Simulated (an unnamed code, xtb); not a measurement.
Breaking the O4–H5 bond in GaH5O2 (SMILES O.[OH][GaH2]) (multiplicity 1 held, fragments rigid). Energies count from the point at 0.961 Å.
Geometry at that point (charge 0, multiplicity 1):
```xyz
8

Ga     0.46839    -0.26021    -0.16402
H      0.85843    -1.55716     0.62069
H      1.42237     0.76880    -0.85817
O     -1.26455    -0.20658    -0.81974
H     -1.73154    -1.04570    -0.78509
O     -0.44062     1.07213     1.32455
H     -1.26637     0.98198     0.80446
H     -0.16173     1.99418     1.26411
```

```tsv
level	energy at R = 3.075 Å (kJ/mol)	cost
GFN2-xTB	570.2	-
R-HF/cc-pVDZ	902.1	-
R-MP2/cc-pVDZ	592.4	-
U-MP2/cc-pVDZ	495.5	-
R-SCS-MP2/cc-pVDZ	544.8	-
U-SCS-MP2/cc-pVDZ	488.7	-
R-CCSD/cc-pVDZ	538.4	-
U-CCSD/cc-pVDZ	474.5	-
R-CCSD(T)/cc-pVDZ	435.6	-
U-CCSD(T)/cc-pVDZ	477.9	-
CASSCF(4,3)/cc-pVDZ	414.3	-
SC-NEVPT2 on CASSCF(4,3)/cc-pVDZ	496.1	×1
FIC-MRCISD on CASSCF(4,3)/cc-pVDZ	466.5	-
FIC-MRCISD+Q on CASSCF(4,3)/cc-pVDZ	474.3	×1
```

The rows run from 414.3 (CASSCF(4,3)/cc-pVDZ) to 902.1 kJ/mol (R-HF/cc-pVDZ). In cc-pVDZ the value moves U-MP2 495.5, U-CCSD 474.5, U-CCSD(T) 477.9, a shift of -17.6 from U-MP2 to U-CCSD(T). At this stretched bond restricted coupled cluster fails: R-CCSD (538.4) ends too high and the perturbative triples of R-CCSD(T) (435.6) overshoot downwards, so neither value is the bond's true energy.

Restricted levels (R-, RO-) in cc, def2 and unpolarised 6-31G sets keep to the state of the molecule at rest. Unrestricted levels (U-) break spin symmetry where that is lower. Active spaces are followed from a long bond inwards. Levels need not reach the same state.

Cores are frozen in the correlated methods; the electrons outside the noble-gas cores are correlated.

Doubts at one or more of the structures used: a restricted determinant that unrestricted orbitals would lower (R-HF/cc-pVDZ, R-MP2/cc-pVDZ, R-SCS-MP2/cc-pVDZ, R-CCSD/cc-pVDZ, R-CCSD(T)/cc-pVDZ); a spin-contaminated determinant (U-MP2/cc-pVDZ, U-SCS-MP2/cc-pVDZ, U-CCSD/cc-pVDZ, U-CCSD(T)/cc-pVDZ); other coupled-cluster roots lie near (R-CCSD/cc-pVDZ, R-CCSD(T)/cc-pVDZ); active orbitals that take no part (CASSCF(4,3)/cc-pVDZ, SC-NEVPT2 on CASSCF(4,3)/cc-pVDZ, FIC-MRCISD on CASSCF(4,3)/cc-pVDZ, FIC-MRCISD+Q on CASSCF(4,3)/cc-pVDZ).

Run with the unnamed code (Gaussian basis) for Hartree–Fock, density functionals and correlated methods; xtb for the GFN methods.  The GFN methods have no spin term and hold the electronic entropy of 300 K.

Costs are rough ratios of core time to FIC-NEVPT4(SD) on CASSCF(4,3)/cc-pVDZ (about 9 s over the structures, on one shared machine); a dash marks a level with no comparable run of its own.

The unnamed code is a program for electronic structure.
